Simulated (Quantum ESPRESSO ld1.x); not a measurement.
Values are calculated unless marked as measured or tabulated.
Ra26+, 62 electrons, occupied as [Kr] 4d10 4f14 5s2 (the NIST ground configuration). Level of theory: scalar-relativistic Kohn-Sham, LDA (Slater exchange, VWN5 correlation), spin-polarised, spherical densities, point nucleus (ld1.x of Quantum ESPRESSO 7.5).

X-ray form factor f0, the Fourier transform of the density (f0(0) = 62):

sin(theta)/lambda (1/angstrom),f0 (electrons)
0.05,61.879
0.1,61.519
0.15,60.926
0.2,60.112
0.25,59.092
0.3,57.886
0.4,55.001
0.5,51.646
0.6,48.014
0.8,40.610
1,33.845
1.25,27.025
1.5,22.110
2,16.488

Run time: the run behind this took 0.85 s of wall time on one thread (processor not recorded).
